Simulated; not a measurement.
Species: Lr. Configuration: [Rn] 5f14 7s2 7p1 (the NIST ground configuration).

Method: scalar-relativistic Kohn-Sham, LDA (Slater exchange, Perdew-Wang correlation), spin-unpolarised, spherical densities, point nucleus; hard spherical wall at 2.5 bohr; computed with a radial shooting solver on a logarithmic mesh with Libxc functionals.

Energy parts (hartree):
| part | energy |
|---|---|
| total | -37521.0953 |
| kinetic | 47047.5718 |
| electron-nucleus | -97858.4839 |
| Hartree | 13857.2946 |
| exchange-correlation | -567.4778 |

Orbitals (lengths in bohr, moments of r in powers of bohr; <r^-3> diverges for s and p1/2):
orbital	occ.	eigenvalue (hartree)	<r^-3>
1s	2	-5666.619	-
2s	2	-1107.570	-
2p	6	-873.9566	78200
3s	2	-288.1962	-
3p	6	-225.0670	19850
3d	10	-180.3515	1955
4s	2	-76.98722	-
4p	6	-56.51487	5534
4d	10	-39.48750	507.0
4f	14	-22.58796	117.8
5s	2	-17.01213	-
5p	6	-10.38829	1468
5d	10	-4.49134	112.7
5f	14	0.80117	14.25
6s	2	-1.48633	-
6p	6	0.05393	248.6
6d	0	1.60742	21.69
6f	0	3.55338	8.934
7s	2	2.56723	-
7p	1	4.02121	351.4

The highest occupied level is 7p at 109.42 eV. The configuration is held as typed, so some empty levels lie below it. Summed over all electrons, <r^2> = 51.47 bohr^2, which gives a Langevin (diamagnetic) susceptibility term of -40.8 x 10^-6 cm^3/mol. The density falls to 0.001 e/bohr^3 at r = 2.45 bohr.

The calculation behind this took 0.29 s of wall time on one thread (processor not recorded).
